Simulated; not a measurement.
Problem. Es IV, 96 electrons, occupied as [Xe] 4f14 5d10 5f10 6p6 6f2 (not the ground configuration). Method: scalar-relativistic Kohn-Sham, TASK exchange with Perdew-Wang LDA correlation, spin-polarised, spherical densities, finite nucleus; open shells are filled with parallel spins first (spin-orbit coupling, left out, can overturn this in heavy ions); meta-GGA in the generalised Kohn-Sham scheme; Fermi nuclear charge, rms radius 5.85 fm (estimated from 0.836 A^(1/3) + 0.57 fm); computed with a radial shooting solver on a logarithmic mesh with Libxc functionals. Some entries of the table are withheld. Estimate them.

orbital  occ.  eigenvalue (eV)  <1/r> (bohr^-1)  <r> (bohr)
1s down     1        -139205.6            140.8     0.01220
1s up       1        -139205.6            140.8     0.01220
2s up       1        -26878.43            33.27     0.05116
2s down     1        -26878.41            33.27     0.05116
2p up       3        -21716.94            26.55     0.04874
2p down     3        -21716.92            26.55     0.04874
3s up       1        -6998.297            12.17      0.1323
3s down     1        -6997.412            12.17      0.1323
3p up       3        -5586.451            10.31      0.1383
3p down     3        -5585.499            10.31      0.1383
3d up       5        -4492.772            9.470      0.1263
3d down     5        -4492.010            9.470      0.1263
4s up       1        -1902.621            5.336      0.2843
4s down     1        -1902.088            5.335      0.2843
4p up       3        -1441.079            4.598      0.3094
4p down     3        -1440.656            4.597      0.3094
4d up       5        -1022.824            4.147      0.3198
4d down     5        -1022.325            4.147      0.3198
4f up       7        -596.6313            3.805      0.3101
4f down     7        -595.7515            3.805      0.3101
5s up       1        -477.3572            2.456      0.5801
5s down     1        -475.0379            2.463      0.5790
5p up       3        -329.6375            2.091      0.6569
5p down     3        -326.5218            2.098      0.6554
5d up       5              (1)            1.760      0.7574
5d down     5              (2)            1.766      0.7558
6p up       3         -69.5152           0.8802       1.481
6p down     3         -67.3237           0.8627       1.504
5f up       7         -53.1624            1.271       1.027
5f down     3         -49.0107            1.263       1.039
6f up       2         -12.1781           0.2869       4.180

Solution. 
(1) 5d up eigenvalue (eV): -186.1596
(2) 5d down eigenvalue (eV): -182.3112

Cost: the calculation behind this needed 0.34 s (wall time) on one thread (processor not recorded).
